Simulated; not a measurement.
Coulomb parameter of the 6d shell of neutral rutherfordium in the model configuration [Rn] 5f14 6d3 7s1, as a second difference U = [E(n + 0.25) + E(n - 0.25) - 2 E(n)] / (0.25)^2 with all orbitals relaxed. "Bare": the charge of the atom changes with n. "Screened": the 7s shell takes up the change at fixed total charge, which measures U(6d,6d) + U(7s,7s) - 2 U(6d,7s). Calculated with a radial shooting solver on a logarithmic mesh with Libxc functionals: scalar-relativistic Kohn-Sham, PBE, spin-unpolarised, spherical densities, finite nucleus; Fermi nuclear charge, rms radius 5.95 fm (estimated from 0.836 A^(1/3) + 0.57 fm).

[
 {"case": "start", "configuration": "[Rn] 5f14 6d3 7s1", "E - E(n) (eV)": "0.000"},
 {"case": "bare +0.25", "configuration": "[Rn] 5f14 6d3.25 7s1", "E - E(n) (eV)": "-0.310"},
 {"case": "bare -0.25", "configuration": "[Rn] 5f14 6d2.75 7s1", "E - E(n) (eV)": "0.651"},
 {"case": "screened +0.25", "configuration": "[Rn] 5f14 6d3.25 7s0.75", "E - E(n) (eV)": "0.947"},
 {"case": "screened -0.25", "configuration": "[Rn] 5f14 6d2.75 7s1.25", "E - E(n) (eV)": "-0.942"}
]

U(bare) = 5.468 eV, U(screened by 7s) = 0.084 eV, against the Slater integral F0(6d,6d) = 8.490 eV with frozen orbitals. The step up makes a negative ion, whose loosely bound charge lowers the bare value.

Timing: 5 timed runs behind this took 0.28 to 0.3 s of wall time each (median 0.28 s), on one thread (processor not recorded).
